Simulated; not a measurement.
Results of a calculation; reference values are marked as such.
Ir4+, 73 electrons, occupied as [Kr] 4d10 4f14 5s2 5p5.75 5d5 6d0.25 (fractional occupations, a model configuration).

Level of theory: scalar-relativistic Kohn-Sham, PBE, spin-unpolarised, spherical densities, point nucleus (a radial shooting solver on a logarithmic mesh with Libxc functionals).

Energy parts (eV):
part                       energy
total                  -484990.62
kinetic                 539356.21
electron-nucleus      -1200001.03
Hartree                 185026.28
exchange-correlation     -9372.08

Orbitals (lengths in bohr, moments of r in powers of bohr; r(90%) holds 90 % of the orbital's charge):
orbital,occ.,eigenvalue (eV),<r^2>,<1/r>,r(90%)
1s,2,-76189.51,0.0004193,92.25,0.0318
2s,2,-13369.59,0.006415,21.60,0.114
2p,6,-11619.81,0.005363,19.36,0.108
3s,2,-3165.548,0.04147,8.006,0.279
3p,6,-2653.996,0.04243,7.338,0.286
3d,10,-2091.470,0.03516,6.918,0.269
4s,2,-714.7952,0.2022,3.419,0.607
4p,6,-547.0495,0.2307,3.095,0.654
4d,10,-341.1624,0.2646,2.767,0.715
4f,14,-112.2628,0.3478,2.320,0.865
5s,2,-147.2099,1.055,1.388,1.39
5p,5.75,-103.1712,1.391,1.187,1.61
5d,5,-52.3361,2.461,0.8800,2.19
6s,0,-43.3312,5.636,0.5720,3.19
6p,0,-33.0794,7.965,0.4776,3.79
6d,0.25,-21.2929,14.71,0.3560,5.16

The highest occupied level is 6d at -21.293 eV. The configuration is held as typed, so some empty levels lie below it. Summed over all electrons, <r^2> = 36.13 bohr^2, which gives a Langevin (diamagnetic) susceptibility term of -28.6 x 10^-6 cm^3/mol. The density falls to 0.001 e/bohr^3 at r = 3.44 bohr.

The run behind this took 0.19 s on one thread (processor not recorded).
